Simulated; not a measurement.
Reactions of H8O2Si3, SMILES `O[SiH2]O[SiH2][SiH3]`.

Program: an electronic-structure code. Geometries: PBE0-D4/def2-TZVP. ΔE: electronic, gas phase. CCSD(T)/CBS is the MP2 limit (def2-TZVPP, def2-QZVPP) plus CCSD(T) − MP2 in def2-TZVPP, frozen cores. This one scheme is used for every species. DFT in def2-TZVPP. No spin–orbit coupling; open shells (•) take unrestricted orbitals. For Br, Ga, Ge outer-core shells are correlated without core-valence functions, which leaves a few kJ/mol of doubt a bond. Scalar relativity is left out up to krypton. Each species was taken in one conformer, which may not be the lowest.

```tsv
reaction	PBE0-D4 (kJ/mol)	CCSD(T)/CBS(def2) (kJ/mol)
`O[SiH2]O[SiH2][SiH3]` + `[NH2][GeH2][OH]` → `O[SiH2][NH][GeH2][OH]` + `O[SiH2][SiH3]`	40	43
`O[SiH2]O[SiH2][SiH3]` + HCl → `O[SiH2]O[SiH2]Cl` + SiH₄	-107	-118
`O[SiH2]O[SiH2][SiH3]` + `[CH3][GaH2]` → `[SiH3][SiH2][CH2][GaH2]` + `O[SiH2]O`	78	84
`O[SiH2]O[SiH2][SiH3]` + CH₃NH₂ → `CN[SiH2][SiH3]` + `O[SiH2]O`	52	57
`O[SiH2]O[SiH2][SiH3]` + `C[SiH](N)O` → `C[SiH](O)N[SiH2]O` + `O[SiH2][SiH3]`	46	51
`O[SiH2]O[SiH2][SiH3]` + `F[SiH2][SiH3]` → `[SiH3]O[SiH2][SiH3]` + `O[SiH](F)[SiH3]`	3	3
`O[SiH2]O[SiH2][SiH3]` → `[O][SiH2]O`• + `[SiH2][SiH3]`•	506	544
`O[SiH2]O[SiH2][SiH3]` + H₂S → `[SiH3][SiH2]O[SiH2]S` + H₂O	33	40
`O[SiH2]O[SiH2][SiH3]` + HBr → `[SiH3][SiH2]Br` + `O[SiH2]O`	-3	3
`O[SiH2]O[SiH2][SiH3]` → `[SiH3]`• + `O[SiH2]O[SiH2]`•	320	335
```

Largest T1 diagnostic: 0.019, for `[O][SiH2]O`•.

Wall times of runs on species here (2 to 15 atoms): PBE0-D4/def2-TZVPP single point (26 runs), 0.2 to 8.5 s each on 2 to 4 threads, plus one NVIDIA H100 GPU for 2 of the runs; PBE0-D4/def2-TZVP vibrational analysis (21 runs), 0.8 s to 5 min each on 2 to 4 threads. They ran on various AMD EPYC, Arm Neoverse and Intel Xeon processors (where recorded). Some hosts and some GPUs were shared, and the program was a development build.
